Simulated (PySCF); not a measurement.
Field gradients at the hydrogen positions

Species: C5H8F2SSi.
Numbering: `[F:1][C:2]1=[CH:3][C@@H:4]([F:5])[SiH2:6][CH2:7][CH2:8][S:9]1` (hydrogens: H10 on C3; H11 on C4; H12, H13 on Si6; H14, H15 on C7; H16, H17 on C8)

Cartesian coordinates in Å at the GFN2-xTB level; atoms count from 1:
```
atom  x, y, z in Å
F1    -0.8152    3.1322   -0.0878
C2    -0.7719    1.8285    0.2547
C3    -1.5805    0.9528   -0.3224
C4    -1.5933   -0.4951    0.0017
F5    -2.7354   -1.0680   -0.5331
Si6   -0.0479   -1.4204   -0.7075
C7     1.4566   -0.9137    0.3473
C8     1.6907    0.5853    0.4687
S9     0.4334    1.4460    1.4950
H10   -2.2601    1.2797   -1.0966
H11   -1.6636   -0.6439    1.0860
H12   -0.2984   -2.8531   -0.5692
H13    0.1187   -0.9970   -2.1003
H14    2.3557   -1.3575   -0.0849
H15    1.3630   -1.3292    1.3526
H16    2.6288    0.7866    0.9873
H17    1.7126    1.0788   -0.5014
```

Level: PBE0/pcSseg-1 (PySCF, non-relativistic); Q(2H) = 0.00286 b; rigid geometry, the same for H and D, with no vibrational averaging.

Question: Rank these positions by the coupling χzz of a deuteron there, largest first.
A. H11 (methine hydrogen)
B. H16 (methylene hydrogen)
C. H10 (vinylic hydrogen)
D. H13 (Si–H hydrogen)
E. H14 (methylene hydrogen)

Answer: C (219 kHz), E (208 kHz), B (203 kHz), A (193 kHz), D (108 kHz).

Tabulate Vzz, the asymmetry η and χzz = 234.96 MHz × Q × Vzz for every hydrogen position.

```tsv
atom	bonded to	bond length (Å)	Vzz (au)	η	χzz (kHz)
H10	C3	1.081	0.3257	0.06	219
H11	C4	1.097	0.2871	0.08	193
H12	Si6	1.461	0.1636	0.01	110
H13	Si6	1.465	0.1609	0.01	108
H14	C7	1.092	0.3098	0.04	208
H15	C7	1.092	0.3074	0.04	207
H16	C8	1.091	0.3024	0.04	203
H17	C8	1.089	0.3044	0.03	205
```

Average by the element that carries the hydrogen.

on C: 206 kHz over 6 positions, mean bond length 1.090 Å; on Si: 109 kHz over 2 positions, mean bond length 1.463 Å.

How does χzz go with the bond length over the 6 C–H bonds?

A straight-line fit has a slope of -14.6 kHz for each 0.01 Å, with a correlation coefficient of -0.91, over lengths from 1.081 to 1.097 Å. The longer bonds have the smaller couplings here.

One conformer (not necessarily the lowest) at the GFN2-xTB geometry, without solvent, vibrations or thermal averaging. GFN2-xTB bond lengths can be off by several hundredths of an ångström, more for odd bonds, and the gradients follow them. These gradients aren't converged with respect to the basis.

Run time: the PBE0/pcSseg-1 NMR shielding run behind this (17 atoms in its input) took 87 s on one thread of Arm Neoverse N1, with a peak memory of 0.93 GiB. The host was shared with other jobs.
